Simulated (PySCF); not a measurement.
PySCF 2.14 output of an unrestricted B3LYP calculation on a single atom or ion in def2-TZVP with the def2 core potential (60 electrons) (6s5p3d2f, 50 functions), with a scalar-relativistic core potential:

```
SCF conv_tol = 1e-09
number electrons alpha = 13  beta = 12
    P. J. Stephens, F. J. Devlin, C. F. Chabalowski, and M. J. Frisch.,  J. Phys. Chem. 98, 11623 (1994)
cycle= 1 E= -262.560778008101  delta_E= -0.00826  |g|= 0.0203  |ddm|= 0.53
cycle= 2 E= -262.560907744549  delta_E= -0.00013  |g|= 0.0143  |ddm|= 0.0489
cycle= 3 E= -262.560977016528  delta_E= -6.93e-05  |g|= 0.00144  |ddm|= 0.0259
cycle= 4 E= -262.560977784815  delta_E= -7.68e-07  |g|= 0.000156  |ddm|= 0.00179
cycle= 5 E= -262.560977808784  delta_E= -2.4e-08  |g|= 1.15e-05  |ddm|= 0.00039
cycle= 6 E= -262.560977808948  delta_E= -1.64e-10  |g|= 8.44e-07  |ddm|= 4.78e-05
converged SCF energy = -262.560977808948  <S^2> = 0.75195151  2S+1 = 2.0019506
```

The run itself started from symmetry-adapted Hartree-Fock orbitals and held the occupation by maximum overlap, on a logarithmic radial grid, so the iterations belong to that start.

Task: Which element, charge and spin multiplicity is this?

Result: At (astatine, neutral), multiplicity 2; the state was [Xe] 4f14 5d10 6s2 6p5, 2P determinant.

Energies and moments cover only the electrons outside the core potential. Spin-orbit coupling, absent here, splits the open shell strongly.

The PySCF run behind this needed 1.1 s of wall time on one thread of Arm Neoverse V1. The host was shared, so the time is rough. Work shared with other runs, such as the integrals, isn't counted.
